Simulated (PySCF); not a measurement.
## Correlation energy of Po⁷²⁺ (polonium, charge +72)

[Ne] 3s2, closed-shell 1S. Computed with PySCF 2.14 in an even-tempered Gaussian basis (16 s from 24 bohr⁻², ratio 2.5; 10 p from 31 bohr⁻², ratio 2.5; 4 d from 110 bohr⁻², ratio 2.7; 4 f from 170 bohr⁻², ratio 2.7), with the non-relativistic Hamiltonian (point nucleus). Frozen: 1s2; 10 electrons correlated; the 17 highest virtual orbitals of each spin left out.

```csv
level,correlation energy (mhartree)
CCSD,-635.46
(T),-1.76
CCSD(T),-637.22
```

Diagnostics: T1 = 0.00015, D1 = 0.0005, largest double amplitude 0.086.

**Question.** Is a single reference adequate?

**Answer.** Mostly. T1 lies below 0.03, but a double amplitude of this size points to a near-degeneracy that CCSD handles and MP2 describes poorly.

At this charge a non-relativistic calculation is a model, useful for the Z dependence of the correlation energy.
